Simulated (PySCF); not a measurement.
C3H10SeSi, singlet, at a GFN2-xTB geometry; CASSCF(2,3)/STO-3G in PySCF.

This input is right and runs as meant.

The PySCF input:
```python
from pyscf import gto, scf, mcscf
import numpy

mol = gto.M(
    atom='''
Se   -0.368965   -0.250223    0.703345
C     1.186391   -0.388725   -0.563733
C     2.224801   -1.312980    0.045100
C     1.751754    0.986318   -0.863077
H     0.767671   -0.836060   -1.470832
H     3.052009   -1.450575   -0.649873
H     2.612908   -0.889466    0.969906
H     1.790647   -2.285986    0.267955
H     1.002272    1.628772   -1.322340
H     2.594414    0.895733   -1.547757
H     2.101390    1.458988    0.053047
Si   -1.851278    0.804936   -0.654041
H    -1.668331    0.268497   -2.001128
H    -1.604662    2.246352   -0.658205
H    -3.163276    0.494564   -0.107676
''',
    basis='sto-3g',
    charge=0,
    spin=0,
    verbose=3,
)

mf = scf.RHF(mol)
mf.kernel()
mc = mcscf.CASSCF(mf, 3, 2)
mc.fix_spin_(ss=0.0)
mc.kernel()
occ = numpy.linalg.eigvalsh(mc.fcisolver.make_rdm1(mc.ci, mc.ncas, mc.nelecas))[::-1]
ss = mc.fcisolver.spin_square(mc.ci, mc.ncas, mc.nelecas)[0]
print('natural occupations', occ.round(4), ' <S^2>', round(ss, 4))
```

It converges to -2777.25371 Eh.

Edit:
```diff
 mc.fix_spin_(ss=0.0)
+mc.max_cycle_macro = 1
 mc.kernel()
```

Problem. What happens when this is run?

Solution. max_cycle_macro is too small. The run doesn't converge: `natural occupations [1.998e+00 1.300e-03 7.000e-04]  <S^2> 0.0`.

Edit:
```diff
 mf.kernel()
-mc = mcscf.CASSCF(mf, 3, 2)
+mc = mcscf.CASSCF(mf, 53, 2)
 mc.fix_spin_(ss=0.0)
```

Problem. What does the program do after this edit?

Solution. The active space reaches past the basis. The run stops with an error: `AssertionError`.

Edit:
```diff
 mf.kernel()
-mc = mcscf.CASSCF(mf, 3, 2)
+mc = mcscf.CASSCF(mf, 3, 3)
 mc.fix_spin_(ss=0.0)
```

Problem. What does the program do after this edit?

Solution. The active electrons leave an odd number for the core. The run stops with an error: `AssertionError`.
